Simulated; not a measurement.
Relaxation of C3H11Si2 (drawn as [CH2]C[Si@@H](C)[SiH3]). Method: PBE-D3(BJ)/def2-TZVP, unrestricted.

Input:
```yaml
crystal:
  periodic: [false, false, false]
  atoms:
    - { symbol: C, position_ang: [-2.0062, -1.3832, -0.0551] }
    - { symbol: C, position_ang: [0.6863, 2.0711, 0.1246] }
    - { symbol: Si, position_ang: [1.7206, -1.0641, -0.4092] }
    - { symbol: Si, position_ang: [0.0643, 0.4317, -0.514] }
    - { symbol: C, position_ang: [-1.38, -0.1305, 0.5344] }
    - { symbol: H, position_ang: [-2.9251, -1.6472, 0.5093] }
    - { symbol: H, position_ang: [-1.2955, -2.2352, -0.0048] }
    - { symbol: H, position_ang: [-0.1289, 2.8215, 0.0712] }
    - { symbol: H, position_ang: [1.5416, 2.4087, -0.4959] }
    - { symbol: H, position_ang: [1.0155, 1.9564, 1.1778] }
    - { symbol: H, position_ang: [2.8599, -0.5853, -1.2057] }
    - { symbol: H, position_ang: [2.1336, -1.2307, 0.992] }
    - { symbol: H, position_ang: [1.2524, -2.3521, -0.9418] }
    - { symbol: H, position_ang: [-0.3712, 0.589, -1.9094] }
    - { symbol: H, position_ang: [-2.1368, 0.681, 0.5576] }
    - { symbol: H, position_ang: [-1.0305, -0.331, 1.569] }
basis:
  gaussian: { orbitals: def2-TZVP }
hamiltonian:
  xc: pbe
  dispersion: d3bj
magnetization:
  spin_polarized: true
  initial_magnetization: 1
relax:
  f_tol: 0.004
  max_steps: 150
  escape_saddle: false
```

Output:

```
[...]
these checks for a lower state are left out or cut short: starts, cluster_reference, orbital_swaps, neighbouring_geometries, increment
integrals: 0.18 GiB planned
1528 factors; their error is unknown
mean field: 1.45 GiB planned
mean field -19032.94489588 eV, -699.4478239301 hartree, gradient 2.7e-5 eV, S^2 0.753675; 0 other end points of the search recorded, 0 dependent functions left out
the calculation of the forces begins
reference -19032.94494995 eV, -699.4478259172 hartree; 29, 28 occupied and 204, 205 virtual orbitals, 1528 factors
relax step  10: F+E_penalty+E_count = -19033.32697237 eV  Δ(F+E_penalty+E_count) = -3.669e-4 eV  max|allowed force component| = 4.655e-2 eV/Å  Δτ_max = 0.0242 Å  (34 SCF iters, accepted)
these checks for a lower state are left out or cut short: starts, cluster_reference, orbital_swaps, neighbouring_geometries, increment
integrals: 0.18 GiB planned
1528 factors; their error is unknown
mean field: 1.45 GiB planned
mean field evaluation 96: about -19032.9452 eV, gradient 2.7e-5 eV
mean field -19032.94517110 eV, -699.4478340444 hartree, gradient 2.7e-5 eV, S^2 0.753672; 0 other end points of the search recorded, 0 dependent functions left out
the calculation of the forces begins
reference -19032.94522517 eV, -699.4478360313 hartree; 29, 28 occupied and 204, 205 virtual orbitals, 1528 factors
relax step  11: F+E_penalty+E_count = -19033.32741132 eV  Δ(F+E_penalty+E_count) = -4.390e-4 eV  max|allowed force component| = 1.386e-2 eV/Å  Δτ_max = 0.0194 Å  (33 SCF iters, accepted)
these checks for a lower state are left out or cut short: starts, cluster_reference, orbital_swaps, neighbouring_geometries, increment
integrals: 0.18 GiB planned
1528 factors; their error is unknown
mean field: 1.45 GiB planned
mean field -19032.94515920 eV, -699.4478336069 hartree, gradient 2.6e-5 eV, S^2 0.753673; 0 other end points of the search recorded, 0 dependent functions left out
the calculation of the forces begins
reference -19032.94521324 eV, -699.4478355929 hartree; 29, 28 occupied and 204, 205 virtual orbitals, 1528 factors
relax step  12: F+E_penalty+E_count = -19033.32752422 eV  Δ(F+E_penalty+E_count) = -1.129e-4 eV  max|allowed force component| = 3.117e-3 eV/Å  Δτ_max = 0.0189 Å  (33 SCF iters, accepted)
these checks for a lower state are left out or cut short: starts, cluster_reference, orbital_swaps, neighbouring_geometries, increment
integrals: 0.18 GiB planned
1528 factors; their error is unknown
mean field: 1.45 GiB planned
mean field -19032.94504433 eV, -699.4478293855 hartree, gradient 2.7e-5 eV, S^2 0.753676; 0 other end points of the search recorded, 0 dependent functions left out
the calculation of the forces begins
reference -19032.94509829 eV, -699.4478313687 hartree; 29, 28 occupied and 204, 205 virtual orbitals, 1528 factors
relax step  13: F+E_penalty+E_count = -19033.32763901 eV  Δ(F+E_penalty+E_count) = -1.148e-4 eV  max|allowed force component| = 1.456e-2 eV/Å  Δτ_max = 0.0428 Å  (32 SCF iters, accepted)
these checks for a lower state are left out or cut short: starts, cluster_reference, orbital_swaps, neighbouring_geometries, increment
integrals: 0.18 GiB planned
1528 factors; their error is unknown
mean field: 1.45 GiB planned
mean field -19032.94500625 eV, -699.4478279863 hartree, gradient 2.7e-5 eV, S^2 0.753677; 0 other end points of the search recorded, 0 dependent functions left out
the calculation of the forces begins
reference -19032.94506017 eV, -699.4478299678 hartree; 29, 28 occupied and 204, 205 virtual orbitals, 1528 factors
relax step  14: F+E_penalty+E_count = -19033.32768702 eV  Δ(F+E_penalty+E_count) = -4.800e-5 eV  max|allowed force component| = 1.855e-2 eV/Å  Δτ_max = 0.0210 Å  (33 SCF iters, accepted)
these checks for a lower state are left out or cut short: starts, cluster_reference, orbital_swaps, neighbouring_geometries, increment
integrals: 0.18 GiB planned
1528 factors; their error is unknown
mean field: 1.45 GiB planned
mean field -19032.94493885 eV, -699.4478255091 hartree, gradient 2.7e-5 eV, S^2 0.753677; 0 other end points of the search recorded, 0 dependent functions left out
the calculation of the forces begins
reference -19032.94499268 eV, -699.4478274877 hartree; 29, 28 occupied and 204, 205 virtual orbitals, 1528 factors
relax step  15: F+E_penalty+E_count = -19033.32774221 eV  Δ(F+E_penalty+E_count) = -5.519e-5 eV  max|allowed force component| = 1.620e-2 eV/Å  Δτ_max = 0.0304 Å  (33 SCF iters, accepted)
these checks for a lower state are left out or cut short: starts, cluster_reference, orbital_swaps, neighbouring_geometries, increment
integrals: 0.18 GiB planned
1528 factors; their error is unknown
mean field: 1.44 GiB planned
mean field evaluation 128: about -19032.9446 eV, gradient 3.2e-1 eV
mean field -19032.94492608 eV, -699.4478250402 hartree, gradient 2.7e-5 eV, S^2 0.753677; 0 other end points of the search recorded, 0 dependent functions left out
the calculation of the forces begins
reference -19032.94497988 eV, -699.4478270173 hartree; 29, 28 occupied and 204, 205 virtual orbitals, 1528 factors
relax step  16: F+E_penalty+E_count = -19033.32776814 eV  Δ(F+E_penalty+E_count) = -2.593e-5 eV  max|allowed force component| = 1.244e-2 eV/Å  Δτ_max = 0.0144 Å  (34 SCF iters, accepted)
these checks for a lower state are left out or cut short: starts, cluster_reference, orbital_swaps, neighbouring_geometries, increment
integrals: 0.18 GiB planned
1528 factors; their error is unknown
mean field: 1.44 GiB planned
mean field -19032.94498012 eV, -699.4478270258 hartree, gradient 2.0e-5 eV, S^2 0.753677; 0 other end points of the search recorded, 0 dependent functions left out
the calculation of the forces begins
reference -19032.94503388 eV, -699.4478290014 hartree; 29, 28 occupied and 204, 205 virtual orbitals, 1528 factors
relax step  17: F+E_penalty+E_count = -19033.32778268 eV  Δ(F+E_penalty+E_count) = -1.453e-5 eV  max|allowed force component| = 5.624e-3 eV/Å  Δτ_max = 0.0113 Å  (25 SCF iters, accepted)
these checks for a lower state are left out or cut short: starts, cluster_reference, orbital_swaps, neighbouring_geometries, increment
integrals: 0.18 GiB planned
1528 factors; their error is unknown
mean field: 1.45 GiB planned
mean field -19032.94495219 eV, -699.4478259994 hartree, gradient 8.8e-5 eV, S^2 0.753677; 0 other end points of the search recorded, 0 dependent functions left out
the calculation of the forces begins
reference -19032.94500595 eV, -699.4478279750 hartree; 29, 28 occupied and 204, 205 virtual orbitals, 1528 factors
relax step  18: F+E_penalty+E_count = -19033.32778920 eV  Δ(F+E_penalty+E_count) = -6.527e-6 eV  max|allowed force component| = 2.935e-3 eV/Å  Δτ_max = 0.0014 Å  (24 SCF iters, accepted)
integrals: 0.18 GiB planned
1528 factors; their error is unknown
mean field: 1.45 GiB planned
mean field evaluation 160: about -19032.9450 eV, gradient 4.3e-3 eV
mean field -19032.94495219 eV, -699.4478259994 hartree, gradient 8.8e-5 eV, S^2 0.753677; 1 other end points of the search recorded, 0 dependent functions left out
the calculation of the forces begins
reference -19032.94500595 eV, -699.4478279750 hartree; 29, 28 occupied and 204, 205 virtual orbitals, 1528 factors
Total energy: -19033.32784296 eV, -699.4618969759 hartree
Atom 0 at    -1.909707    -1.453205     0.255595 Å, force    -0.000047    -0.002935    -0.001652 eV/Å
Atom 1 at     0.666886     2.146421     0.106541 Å, force     0.000042    -0.000629    -0.000208 eV/Å
Atom 2 at     1.719045    -1.141623    -0.478843 Å, force    -0.001449    -0.001019     0.000491 eV/Å
Atom 3 at     0.003713     0.463431    -0.446318 Å, force     0.002598     0.000373    -0.001973 eV/Å
Atom 4 at    -1.411606    -0.142369     0.706067 Å, force    -0.001851    -0.000355     0.002784 eV/Å
Atom 5 at    -2.632503    -1.525198    -0.556309 Å, force     0.001048     0.000778     0.001323 eV/Å
Atom 6 at    -1.448579    -2.376435     0.604864 Å, force    -0.000483     0.002354     0.000034 eV/Å
Atom 7 at    -0.139317     2.894463     0.124513 Å, force     0.000250     0.000450    -0.000075 eV/Å
Atom 8 at     1.447891     2.502151    -0.580694 Å, force    -0.000321     0.000276     0.000413 eV/Å
Atom 9 at     1.101920     2.086324     1.114517 Å, force    -0.000249    -0.000275    -0.000472 eV/Å
Atom 10 at     2.912258    -0.629599    -1.228212 Å, force    -0.000449    -0.000038     0.000335 eV/Å
Atom 11 at     2.161109    -1.449002     0.921925 Å, force    -0.000302    -0.000024    -0.001379 eV/Å
Atom 12 at     1.284850    -2.424580    -1.116503 Å, force     0.000945     0.001445     0.001066 eV/Å
Atom 13 at    -0.564406     0.584677    -1.830413 Å, force    -0.000218     0.000088     0.000706 eV/Å
Atom 14 at    -2.189154     0.639715     0.674293 Å, force     0.000399    -0.000101    -0.000405 eV/Å
Atom 15 at    -1.002403    -0.175072     1.728974 Å, force     0.000087    -0.000388    -0.000989 eV/Å
Dipole moment:    -0.058856     0.230732     0.106988 e Å
```

Vibrations at the relaxed geometry, end of the output:

```
Atom 9 at     1.101920     2.086324     1.114517 Å, force    -0.000193    -0.000238    -0.000498 eV/Å
Atom 10 at     2.912258    -0.629599    -1.228212 Å, force    -0.000416    -0.000057     0.000351 eV/Å
Atom 11 at     2.161109    -1.449002     0.921925 Å, force    -0.000351    -0.000022    -0.001393 eV/Å
Atom 12 at     1.284850    -2.424580    -1.116502 Å, force     0.000990     0.001399     0.000989 eV/Å
Atom 13 at    -0.564406     0.584677    -1.830413 Å, force    -0.000220     0.000134     0.000719 eV/Å
Atom 14 at    -2.189154     0.639715     0.674293 Å, force     0.000463    -0.000059    -0.000325 eV/Å
Atom 15 at    -1.002403    -0.175072     1.728974 Å, force     0.000174    -0.000190    -0.001039 eV/Å
Dipole moment:    -0.058853     0.230734     0.106985 e Å
Vibrations: 45.40 91.87 110.19 139.34 149.18 155.88 234.77 254.50 397.04 456.87 470.05 511.48 596.18 636.97 664.14 692.04 738.32 780.47 836.74 863.37 906.07 908.89 929.80 1073.32 1079.14 1203.69 1225.16 1388.28 1406.23 1407.67 1422.68 2129.13 2137.83 2150.59 2161.70 2948.31 2972.04 3006.07 3052.85 3056.51 3087.48 3185.96 cm⁻¹, zero-point energy 3.202773 eV
```

Outcome: the intended bonds are there; minimum. Another start of this set ends 0.88 eV lower at this level (C[SiH]C[SiH2]C; C1). <S²> = 0.75. Bonds are judged by distance (1.2 times the sum of covalent radii, 1.32 for bridging hydrogen, 1.5 where pieces are held stiffly; atoms across a flat four-ring of two O, N, S or halogen bridges, and doubly bridged s-block atoms, are not joined).
